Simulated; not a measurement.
Geometry (Å), basis def2-SVP:
```xyz
4

Ta     0.00017    -0.00006    -0.00004
O      1.58984    -0.55441    -0.35234
F     -0.60914    -0.47061     1.72821
F     -0.80543     0.96389    -1.41472
```

Output of a run of the program:

```
WARN dft: RAYON_NUM_THREADS=1 ignored (pool sized by the plan → 1); use --threads N
Functional definition: PBE0
integrals: 0.03 GiB planned
695 factors; integrals over basis functions are off by at most 7.4e-4 eV
mean field: 0.34 GiB planned
mean field evaluation 1: about -9011.5390 eV, gradient 5.5e1 eV
mean field evaluation 2: about -8844.1212 eV, gradient 1.8e2 eV
mean field evaluation 4: about -9021.7344 eV, gradient 2.0e1 eV
mean field evaluation 8: about -9023.1388 eV, gradient 4.4e-1 eV
mean field evaluation 16: about -9023.1400 eV, gradient 4.8e-4 eV
mean field -9023.13999717 eV, -331.5942787922 hartree, gradient 1.6e-5 eV, S^2 0.755350; 0 other end points of the search recorded, 0 dependent functions left out
reference -9023.14003833 eV, -331.5942803046 hartree; 20, 19 occupied and 54, 55 virtual orbitals, 695 factors
Total energy: -9023.14003833 eV, -331.5942803046 hartree
```

Task: Write an input that produces this run.

Result: This is not unique; one that fits is 
Input:
```yaml
crystal:
  periodic: [false, false, false]
  atoms:
    - {symbol: Ta, position_ang: [0.00016980, -0.00005921, -0.00003763]}
    - {symbol: O, position_ang: [1.58984122, -0.55440596, -0.35233883]}
    - {symbol: F, position_ang: [-0.60913645, -0.47060673, 1.72821100]}
    - {symbol: F, position_ang: [-0.80543297, 0.96389229, -1.41471571]}
basis:
  gaussian:
    orbitals: def2-SVP
hamiltonian:
  xc: {name: PBE0}
magnetization: {spin_polarized: true, initial_magnetization: 1}
```
